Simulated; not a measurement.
`CCCCCCBr` + NH₃ → `CCCCCCN` + HBr  (substitution at a C–Br bond)

Calculated with an electronic-structure code (gas phase, PBE0-D4/def2-TZVP geometries, no zero-point term in ΔE). CCSD(T)/CBS is the MP2 limit (def2-TZVPP, def2-QZVPP) plus CCSD(T) − MP2 in def2-TZVPP, frozen cores. This one scheme is used for every species. Functionals use def2-TZVPP. HSE06 is defined as in plane-wave codes. For Br outer-core shells are correlated without core-valence functions, which leaves a few kJ/mol of doubt a bond. Scalar relativity is left out up to krypton. One conformer a species, not always the lowest.

Is it downhill or uphill in electronic energy at CCSD(T)/CBS, and by how much? (An estimate is asked.)

The calculation gave: Uphill: ΔE = +34.9 kJ/mol.

What do these levels give: HSE06, LC-ωPBE, RPA@PBE/def2-TZVPP, MP2/def2-TZVPP, MP2/def2-QZVPP, SCS-MP2/def2-QZVPP? (An estimate is asked.)

The calculation gave: HSE06 30.1, LC-ωPBE 25.4, RPA@PBE/def2-TZVPP 30.3, MP2/def2-TZVPP 37.4, MP2/def2-QZVPP 39.2, SCS-MP2/def2-QZVPP 36.9 kJ/mol.

Largest T1 diagnostic among the species: 0.009.

From BLYP to BHLYP (50 % exact exchange), in def2-TZVPP and without D4, ΔE moves by −4.0 kJ/mol. At CCSD(T), def2-SVP lies −28.5 kJ/mol from the extrapolated value and def2-TZVPP −3.4 kJ/mol.

Wall-clock times of runs on species here (2 to 22 atoms): PBE0-D4/def2-TZVPP single point (4 runs), 0.46 to 5.5 s each on 2 threads, plus one NVIDIA H100 GPU for 2 of the runs; MP2/def2-QZVPP single point (2 runs), 11 to 27 s each on one NVIDIA H100 GPU, with 2 threads. The processor was AMD EPYC 7R13. The hosts and some GPUs were shared, and the program was a development build.
